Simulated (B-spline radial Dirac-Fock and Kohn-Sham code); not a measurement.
# Binding energies of Ra⁺ in different valence configurations

Model: Dirac-Fock ΔSCF + Breit + QED. Program: a radial finite-basis atomic code. No correlation.

Reference: the tabulated ground configuration [Rn] 7s1, with 3p3/2 3805.6 eV, 4s 1229.3 eV, 4d3/2 655.3 eV, 4f7/2 293.0 eV, 5d3/2 86.32 eV, 5d5/2 80.73 eV, Kα1 88464.4 eV, Kβ1 100117.2 eV, Lα1 12336.8 eV, Lβ2 14836.4 eV.

Shifts from the reference in eV.

| configuration | average energy | 3p3/2 | 4s | 4d3/2 | 4f7/2 | 5d3/2 | 5d5/2 | Kα1 | Kβ1 | Lα1 | Lβ2 |
| --- | --- | --- | --- | --- | --- | --- | --- | --- | --- | --- | --- |
| [Rn] 7p1 | +2.71 | +1.25 | +1.24 | +1.24 | +1.24 | +1.22 | +1.22 | +0.01 | +0.01 | 0.00 | 0.00 |
| [Rn] 6d1 | +1.66 | -1.44 | -1.44 | -1.41 | -1.42 | -1.38 | -1.38 | +0.09 | +0.08 | -0.01 | -0.03 |

Values without a named source are computed, but for edge energies of neutral atoms, which are taken from tables.
